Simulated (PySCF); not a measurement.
## How methods differ on the ionisation energy of Ra

Ra [Rn] 7s2 (1S) → Ra⁺ [Rn] 7s1 (2S), as a difference of total energies. Calculation: PySCF 2.14, in ANO-RCC-VTZP (9s8p5d3f2g, 97 functions); the spin-free X2C one-electron Hamiltonian (Gaussian nucleus). The calculations carry no spin-orbit coupling.

| method | ionisation energy (eV) | error (eV) |
| --- | --- | --- |
| UHF | 4.329 | -0.949 |
| PBEsol | 5.264 | -0.014 |
| CAM-B3LYP | 5.241 | -0.037 |
| MN15 | 5.721 | +0.443 |

Reference: 5.278 eV (measured; NIST Atomic Spectra Database, ionization energies).
